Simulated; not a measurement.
Results at the PBE0-D4/def2-TZVP geometry: size of the dipole moment (B3LYP/def2-TZVPP) 1.44 D; HOMO–LUMO gap (B3LYP/def2-TZVPP) 5.21 eV; HOMO energy (PBE/def2-TZVPP) -6.13 eV.

Each molecule was computed in one conformer, which needn't be the lowest.

(1) Which molecule gave them?
A. `C#C[SiH2][AlH][SiH3]`
B. `[NH2][GeH]([SH])[TeH]`
C. `O[C]1(S)[NH][GeH2]1`
D. `CC(=C=O)CCl`

Answers

(1) A. The others give `CC(=C=O)CCl`: 1.91, 5.21, -5.65; `O[C]1(S)[NH][GeH2]1`: 1.37, 5.21, -5.13; `[NH2][GeH]([SH])[TeH]`: 1.61, 5.07, -5.48.

B3LYP here is the variant with VWN-RPA as its local correlation; programs differ in this.

Wall-clock times of runs on species here: PBE0-D4/def2-TZVP vibrational analysis (2 runs), 2 to 2.1 min each. They ran on 4 threads (processor not recorded). Development build of the program.
